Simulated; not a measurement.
The program was given this input:
Input:
```yaml
crystal:
  periodic: [false, false, false]
  atoms:
    - {symbol: Si, position_ang: [-0.00000000, -0.00000000, -1.08705761]}
    - {symbol: Si, position_ang: [0.00000000, 0.00000000, 1.95670370]}
basis:
  gaussian:
    orbitals: def2-SVP
hamiltonian:
  xc: hf
correlation: {active_space: {window: {electrons: 4, orbitals: 4}}}
magnetization: {spin_polarized: false, initial_magnetization: 2}
```

Task: What is the computed total energy (CASSCF(4,4)/def2-SVP)?

Result: -577.524886 Ha

Task: What number of basis functions does CASSCF(4,4)/def2-SVP give?

Result: 36
